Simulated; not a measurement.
The structure below was handed to an optimiser as a first guess. CH2Cl3Si (intended: SMILES [CH2][Si](Cl)(Cl)Cl), torsions set: H6-C1-Si2-Cl3 = 120 deg.

```xyz
7

C      1.1558    -0.2938    -0.0203
Si    -0.6387     0.1485     0.0106
Cl    -1.0199     1.4216     1.5412
Cl    -1.7640    -1.5125     0.2230
Cl    -1.1598     1.1003    -1.7060
H      1.4946    -1.3081     0.0812
H      1.9318     0.4442    -0.1297
```
Charge 0, spin multiplicity 2.

Does this structure survive relaxation with PBE0/def2-TZVP, unrestricted, and what comes out?

After 6 energy evaluations the energy has fallen by 0.47 kcal/mol and the intended bonds are there. The end point (Cs): not proven a minimum (small imaginary modes left: 33i cm⁻¹). The set torsions now read 120°.

Final geometry:
```xyz
7

C      1.1445    -0.2931    -0.0181
Si    -0.6171     0.1530     0.0100
Cl    -1.0169     1.4232     1.5543
Cl    -1.7570    -1.5196     0.2240
Cl    -1.1507     1.0971    -1.7168
H      1.4793    -1.3195     0.0805
H      1.9177     0.4591    -0.1338
```

At the end point <S²> = 0.75. Bonds are judged by distance (1.2 times the sum of covalent radii, 1.32 for bridging hydrogen, 1.5 where pieces are held stiffly; atoms across a flat four-ring of two O, N, S or halogen bridges, and doubly bridged s-block atoms, are not joined).
